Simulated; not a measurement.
`C[Si]1(Cl)CN1` → `[CH2]` (triplet) + `Cl[SiH]1CN1` at 600 K and 1 bar (formal loss of a carbene).

Calculated with an electronic-structure code (gas phase, PBE0-D4/def2-TZVP geometries, no zero-point term in ΔE). CCSD(T)/CBS adds triple-zeta CCSD(T) − MP2 to the extrapolated MP2 energy (def2 sets, frozen cores). This one scheme is used for every species. Triplets are unrestricted, without spin–orbit coupling.

```tsv
species	CCSD(T)/CBS energy (Eh)	H − E (kJ/mol)	S (J/(mol·K))
`C[Si]1(Cl)CN1`	-883.31338	275.7	434.8
`[CH2]` (triplet)	-39.09499	66.5	220.8
`Cl[SiH]1CN1`	-844.03308	185.2	372.9
```

H − E and S are ideal-gas, rigid-rotor, harmonic terms from PBE0-D4/def2-TZVP, for one conformer and one mirror image of each species, with the whole ground term of open shells counted as degenerate. 1 Eh = 2625.50 kJ/mol, R = 8.31446 J/(mol·K).

Q: By hand: ΔE, ΔH, ΔS and ΔG.

A: ΔE = (-39.09499) + (-844.03308) − (-883.31338) = 0.18531 Eh = 486.5 kJ/mol. Δ(H − E) = 66.5 + 185.2 − 275.7 = -24.0, so ΔH = 462.5 kJ/mol. ΔS = 220.8 + 372.9 − 434.8 = 158.9 J/(mol·K). ΔG = 462.5 − 600 × (158.9)/1000 = 367.2 kJ/mol.

Q: By hand: the equilibrium constant, and the temperature at which ΔG would vanish if ΔH and ΔS stayed fixed.

A: log₁₀ K = −ΔG/(RT ln 10) = -32.0. ΔG = 0 at ΔH/ΔS = 2911 K, far beyond where these terms or the molecules hold.

The number of gas molecules changes by +1, which sets the sign of ΔS. A doubt of 5 kJ/mol in ΔE shifts log₁₀ K by 0.4 here. Other conformers and mirror images would add mixing entropy, several J/(mol·K) or more a flexible species. A triplet takes part, so the spin changes. These are equilibria of isolated gas molecules and say nothing of rates. Largest T1 diagnostic: 0.011 (customary marks: 0.02 for closed shells, 0.045 for open ones).

Wall times of runs on species here (3 to 11 atoms): PBE0-D4/def2-TZVP relaxation (3 runs), 2.4 to 37 s each; PBE0-D4/def2-TZVP vibrational analysis (3 runs), 1.9 s to 2.6 min each. They ran on 2 to 4 threads of various AMD EPYC and Intel Xeon processors. The hosts were shared, and the program was a development build.
